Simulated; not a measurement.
Polarisability of the beryllium ion Be2+, [He], at imaginary frequency. Calculated with a radial shooting solver on a logarithmic mesh with Libxc functionals: scalar-relativistic Kohn-Sham, LDA (Slater exchange, Perdew-Wang correlation), spin-polarised, spherical densities, finite nucleus; Fermi nuclear charge, rms radius 2.519 fm. Response by self-consistent Sternheimer equations with the Hartree and adiabatic LDA kernel, the relativistic mass of each level held fixed and spin-orbit coupling left out.

w (hartree)  alpha1(iw) (bohr^3)  alpha2(iw) (bohr^5)
0.00266                  0.05664              0.01804
0.0143                   0.05664              0.01804
0.0360                   0.05663              0.01804
0.0697                   0.05663              0.01804
0.118                    0.05660              0.01803
0.186                    0.05656              0.01802
0.280                    0.05645              0.01800
0.413                    0.05624              0.01796
0.605                    0.05579              0.01786
0.892                    0.05484              0.01767
1.35                     0.05273              0.01721
2.12                     0.04796              0.01615
3.59                     0.03770              0.01359
6.94                     0.02069             0.008433
17.5                    0.005268             0.002434

Static values: alpha1 = 0.05664 bohr^3 (0.008393 angstrom^3; uncoupled 0.05967), alpha2 = 0.01804 bohr^5, alpha3 = 0.01434 bohr^7. C6 = 0.01253, C8 = 0.02219, triple-dipole C9 = 0.0005220 atomic units. One-pole (London) frequency 4 C6 / (3 alpha1^2) = 5.207 hartree, against 4.807 for minus the highest occupied eigenvalue.

Time and hardware: the run behind this needed 0.11 s (wall time) on one thread (processor not recorded).
